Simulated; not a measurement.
Ds I, 110 electrons, occupied as [Rn] 5f14 6d8.75 7s1 7d0.25 (fractional occupations, a model configuration).

All-electron calculation, Dirac Kohn-Sham, PBE, spin-unpolarised, spherical densities, point nucleus; open shells fill j = l - 1/2 first. Program: a radial shooting solver on a logarithmic mesh with Libxc functionals.

Energy parts (eV):
total: -1229807.73
kinetic: 1757385.69
electron-nucleus: -3409334.91
Hartree: 440647.65
exchange-correlation: -18506.16

Orbitals (lengths in bohr, moments of r in powers of bohr; r(max) is where P^2 peaks):
1s1/2: occ. 2; eigenvalue (eV) -183490.2; r(max) 0.005465; <1/r> 182.8; small-component weight 1.99e-01
2s1/2: occ. 2; eigenvalue (eV) -36953.04; r(max) 0.03564; <1/r> 48.51; small-component weight 4.89e-02
2p1/2: occ. 2; eigenvalue (eV) -35764.22; r(max) 0.02363; <1/r> 48.11; small-component weight 4.90e-02
2p3/2: occ. 4; eigenvalue (eV) -25930.92; r(max) 0.03534; <1/r> 28.13; small-component weight 3.74e-02
3s1/2: occ. 2; eigenvalue (eV) -9836.419; r(max) 0.1025; <1/r> 16.96; small-component weight 1.71e-02
3p1/2: occ. 2; eigenvalue (eV) -9310.979; r(max) 0.09374; <1/r> 16.76; small-component weight 1.71e-02
3p3/2: occ. 4; eigenvalue (eV) -6942.145; r(max) 0.1165; <1/r> 11.43; small-component weight 1.36e-02
3d3/2: occ. 4; eigenvalue (eV) -6200.541; r(max) 0.08818; <1/r> 11.33; small-component weight 1.35e-02
3d5/2: occ. 6; eigenvalue (eV) -5788.945; r(max) 0.09376; <1/r> 10.53; small-component weight 1.28e-02
4s1/2: occ. 2; eigenvalue (eV) -2773.991; r(max) 0.2273; <1/r> 7.187; small-component weight 6.62e-03
4p1/2: occ. 2; eigenvalue (eV) -2528.635; r(max) 0.2223; <1/r> 7.038; small-component weight 6.50e-03
4p3/2: occ. 4; eigenvalue (eV) -1858.942; r(max) 0.2641; <1/r> 5.229; small-component weight 5.17e-03
4d3/2: occ. 4; eigenvalue (eV) -1500.461; r(max) 0.2501; <1/r> 5.061; small-component weight 4.94e-03
4d5/2: occ. 6; eigenvalue (eV) -1390.886; r(max) 0.2609; <1/r> 4.773; small-component weight 4.66e-03
4f5/2: occ. 6; eigenvalue (eV) -919.8516; r(max) 0.2139; <1/r> 4.556; small-component weight 4.31e-03
4f7/2: occ. 8; eigenvalue (eV) -887.8756; r(max) 0.2185; <1/r> 4.448; small-component weight 4.20e-03
5s1/2: occ. 2; eigenvalue (eV) -701.6417; r(max) 0.4544; <1/r> 3.298; small-component weight 2.47e-03
5p1/2: occ. 2; eigenvalue (eV) -595.4650; r(max) 0.4605; <1/r> 3.171; small-component weight 2.35e-03
5p3/2: occ. 4; eigenvalue (eV) -407.0130; r(max) 0.5398; <1/r> 2.471; small-component weight 1.81e-03
5d3/2: occ. 4; eigenvalue (eV) -258.9551; r(max) 0.5599; <1/r> 2.264; small-component weight 1.57e-03
5d5/2: occ. 6; eigenvalue (eV) -232.1701; r(max) 0.5825; <1/r> 2.145; small-component weight 1.46e-03
5f5/2: occ. 6; eigenvalue (eV) -59.6241; r(max) 0.6350; <1/r> 1.750; small-component weight 1.02e-03
5f7/2: occ. 8; eigenvalue (eV) -54.2751; r(max) 0.6480; <1/r> 1.704; small-component weight 9.81e-04
6s1/2: occ. 2; eigenvalue (eV) -120.1961; r(max) 0.9107; <1/r> 1.439; small-component weight 7.03e-04
6p1/2: occ. 2; eigenvalue (eV) -83.8251; r(max) 0.9637; <1/r> 1.314; small-component weight 6.03e-04
6p3/2: occ. 4; eigenvalue (eV) -47.1237; r(max) 1.165; <1/r> 1.009; small-component weight 3.97e-04
6d3/2: occ. 4; eigenvalue (eV) -9.0559; r(max) 1.442; <1/r> 0.7160; small-component weight 2.01e-04
6d5/2: occ. 4.75; eigenvalue (eV) -6.6130; r(max) 1.541; <1/r> 0.6524; small-component weight 1.67e-04
7s1/2: occ. 1; eigenvalue (eV) -9.7598; r(max) 2.202; <1/r> 0.4931; small-component weight 9.35e-05
7d3/2: occ. 0.25; eigenvalue (eV) -0.2751; r(max) 23.34; <1/r> 0.04795; small-component weight 3.23e-07

The highest occupied level is 7d3/2 at -0.275 eV. Summed over all electrons, <r^2> = 223.0 bohr^2, which gives a Langevin (diamagnetic) susceptibility term of -177 x 10^-6 cm^3/mol.

Empty levels of this run are not shown, since the potential may be unsettled where no density lies.

Timing: the calculation behind this needed 0.99 s of wall time on one thread (processor not recorded).
